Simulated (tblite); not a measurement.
Compound: C6H6N (doublet state).
Cartesian coordinates in Å at the GFN2-xTB level; atoms count from 1:
```xyz
13
C6H6N angstrom
N      4.093   -0.103   -0.722
C      2.912    0.118   -0.467
C      1.670   -0.254   -0.277
C      0.452   -0.258   -0.039
C     -0.896   -0.628    0.172
C     -1.986    0.331   -0.262
C     -1.711    0.146    1.189
H      4.774    0.647   -0.752
H     -1.119   -1.689    0.082
H     -2.883   -0.097   -0.683
H     -1.678    1.256   -0.726
H     -2.416   -0.413    1.786
H     -1.216    0.943    1.723
```

Level: GFN2-xTB in tblite, geometry and Hessian alike; calculated harmonic values, unscaled, isolated species. Errors from tens to a few hundred cm⁻¹ against measured bands are possible. One conformer, not necessarily the lowest. Open shells enter through the occupations alone, without spin polarisation, and single modes of such species can be off by tens of per cent.

Harmonic wavenumbers (cm⁻¹): 62.9, 69.9, 167.1, 194.6, 218.6, 309.4, 367.3, 460.3, 583.7, 702.6, 806.8, 859.1, 917.5, 965.3, 1022.0, 1060.9, 1063.5, 1064.0, 1067.2, 1153.1, 1212.0, 1243.0, 1372.1, 1429.7, 1474.6, 1971.3, 2133.5, 2958.5, 3089.9, 3091.5, 3096.7, 3114.0, 3314.6.

A = 15263, B = 1009, C = 996.3 MHz; mass 92.050 u (most abundant isotopes); point group Cs, symmetry number 1; spin multiplicity 2.

What is the zero-point energy?

½Σν̃ = 21309 cm⁻¹ = 254.91 kJ/mol.

Give the ideal-gas entropy at 400 K and 1 bar in the rigid-rotor, harmonic-oscillator model (classical rotation).

Translation 171.36, rotation 118.48, vibration 114.03, spin (R ln 2) 5.76: S = 409.6 J/(mol K).

And Cp and H(400 K) − H(0)?

Cp = 146.19 J/(mol K), of which vibrations give 112.94 (their classical limit is 33 R = 274.4); H(400 K) − H(0) = 36.73 kJ/mol without the zero-point energy, 23.43 from vibrations.

How do the functions run with temperature in this model?

```json
{"T (K)": "150", "S (J/(mol K))": "304.3", "Cp (J/(mol K))": "79.8", "H − H(0) (kJ/mol)": "8.52", "G − H(0) (kJ/mol)": "-37.12", "ln q(vib)": "2.13"}
{"T (K)": "250", "S (J/(mol K))": "351.0", "Cp (J/(mol K))": "105.8", "H − H(0) (kJ/mol)": "17.78", "G − H(0) (kJ/mol)": "-69.97", "ln q(vib)": "3.99"}
{"T (K)": "298.15", "S (J/(mol K))": "370.8", "Cp (J/(mol K))": "119.2", "H − H(0) (kJ/mol)": "23.19", "G − H(0) (kJ/mol)": "-87.35", "ln q(vib)": "4.86"}
{"T (K)": "600", "S (J/(mol K))": "477.2", "Cp (J/(mol K))": "187.3", "H − H(0) (kJ/mol)": "70.35", "G − H(0) (kJ/mol)": "-215.99", "ln q(vib)": "10.12"}
{"T (K)": "900", "S (J/(mol K))": "561.2", "Cp (J/(mol K))": "226.1", "H − H(0) (kJ/mol)": "132.85", "G − H(0) (kJ/mol)": "-372.20", "ln q(vib)": "14.94"}
```

q(vib) and H(0) count from the zero-point level.

What must be added to the electronic energy to get the Gibbs energy at 400 K and 1 bar?

ZPE + [H(400 K) − H(0)] − T·S = 254.91 + 36.73 − 163.85 = 127.79 kJ/mol.

Which modes carry the vibrational entropy at 400 K?

62.9 cm⁻¹: 20.69; 69.9 cm⁻¹: 19.82; 167.1 cm⁻¹: 12.67; 194.6 cm⁻¹: 11.45; 218.6 cm⁻¹: 10.52; 309.4 cm⁻¹: 7.84 J/(mol K); the other 27 give 31.04 together.

Hindered rotation and anharmonicity are outside this model. Other conformers, if any are populated, would add a mixing term that is left out.

Run time: the GFN2-xTB harmonic vibrations run behind this (13 atoms in its input) took 0.61 s of wall time on one thread of Intel Xeon at 2.7 GHz. The host was shared with other jobs, which can slow a run.
